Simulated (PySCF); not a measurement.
Trends in electronic spectra. Computed, not measured: TDDFT wB97X-D/def2-SVPD, vertical, gas phase, core orbitals frozen in the response (PySCF 2.14.0, density-fitted response routines). Geometries: GFN2-xTB; one conformer of each isolated species. Triplets are in the Tamm–Dancoff approximation. 'Strongest' means the level of largest summed f among the lowest 8 singlets; it needn't be the same kind of state in each.

Problem. Rank by computed lowest singlet excitation energy, lowest first.
A. `CC(C)(C(=O)F)C(=O)F`
B. `OCc1ccco1`
C. `CS[SiH2][SiH2][SiH2]C#N`
D. `CO[C@H]1C=CC1=O`
E. `C=COC(=O)C=C`

Solution. D (3.72 eV), E (5.05 eV), C (5.30 eV), A (5.93 eV), B (6.12 eV).

| SMILES | S1 (eV) | T1 (eV) | strongest (eV) | LUMO (eV) | f (S1) | S1 mainly |
| --- | --- | --- | --- | --- | --- | --- |
| CO[C@H]1C=CC1=O | 3.72 | 3.35 | 6.48 | 0.16 | 0.001 | H→L (91%) |
| C=COC(=O)C=C | 5.05 | 3.95 | 5.76 | 0.01 | 0.000 | H-2→L (70%) |
| CS[SiH2][SiH2][SiH2]C#N | 5.30 | 5.07 | 6.87 | 0.50 | 0.008 | H→L (76%) |
| CC(C)(C(=O)F)C(=O)F | 5.93 | 5.37 | 8.73 | 0.41 | 0.003 | H→L (73%) |
| OCc1ccco1 | 6.12 | 4.03 | 6.12 | 1.71 | 0.240 | H→L (96%) |

H and L stand for HOMO and LUMO.

- `CO[C@H]1C=CC1=O`: Löwdin shares by element: HOMO oxygen 58%, carbon 23% or more (atoms not listed hold the other 19%); LUMO carbon 69% or more, oxygen 17% or more.
- `C=COC(=O)C=C`: Löwdin shares by element: HOMO carbon 64% or more, oxygen 19% or more (atoms not listed hold the other 17%); LUMO carbon 63% or more, oxygen 13% or more (atoms not listed hold the other 24%).
- `CS[SiH2][SiH2][SiH2]C#N`: Löwdin shares by element: HOMO sulfur 71%, carbon 10% or more, silicon 9% or more; LUMO silicon 66%, hydrogen 9% or more (atoms not listed hold the other 25%).
- `CC(C)(C(=O)F)C(=O)F`: Löwdin shares by element: HOMO oxygen 64%, carbon 16% or more (atoms not listed hold the other 20%); LUMO carbon 41% or more, oxygen 34% (atoms not listed hold the other 25%).
- `OCc1ccco1`: Löwdin shares by element: HOMO carbon 81% or more (atoms not listed hold the other 19%); LUMO carbon 47% or more, oxygen 16% or more (atoms not listed hold the other 36%).

Cost: 5 timed runs behind this (TDDFT wB97X-D/def2-SVPD; inputs of 13 to 16 atoms) needed 20 to 72 s of wall time each (median 31 s), on one thread of Arm Neoverse V1 or Intel Xeon Platinum 8488C (where recorded). Some hosts were shared with other jobs.
